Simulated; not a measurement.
`BCBO`. The species carries charge 0 and has multiplicity 1.

```xyz
10

B    -1.351    0.360    0.525
C     0.192    0.355    0.571
B     0.705   -0.076   -0.859
O     1.279   -1.276   -1.101
H    -1.991   -0.503    1.055
H    -1.935    1.207   -0.089
H     0.614   -0.272    1.360
H     0.546    1.391    0.666
H     0.601    0.651   -1.805
H     1.340   -1.837   -0.322
```

List the harmonic frequencies (cm⁻¹, unscaled) at PBE0-D4/def2-TZVP. (Estimate.)

The program gave: 63, 199, 234, 410, 628, 693, 797, 841, 922, 957, 1036, 1059, 1081, 1133, 1185, 1254, 1379, 1430, 2572, 2619, 2650, 3027, 3105, 3858.

Is this a minimum?

Yes, all 24 modes are real.

Give the ideal-gas thermochemistry at 298.15 K and 1 bar (rigid rotor, harmonic oscillator; point group C1, symmetry number 1).

Zero-point energy 198.2 kJ/mol; H(298) − E = 215.5 kJ/mol; entropy 306.6 J/(mol·K), of which translation 159.0, rotation 101.5, vibration 46.1; G(298) − E = 124.1 kJ/mol. Modes under 100 cm⁻¹ are hindered rotations or soft bends, so the harmonic entropy is rough.

And at 400, 500, 600, 800 and 1000 K?


```
T (K)  H − E (kJ/mol)  S (J/mol/K)  G − E (kJ/mol)
  400           225.5        335.2            91.4
  500           237.2        361.3            56.6
  600           250.5        385.5            19.2
  800           280.8        428.9           -62.3
 1000           314.6        466.6          -151.9
```

Wall-clock times of runs on this molecule (10 atoms): PBE0-D4/def2-TZVP relaxation, 30 s; PBE0-D4/def2-TZVP vibrational analysis, 99 s. They ran on 2 threads of Arm Neoverse V2. The hosts were shared, and the program was a development build.
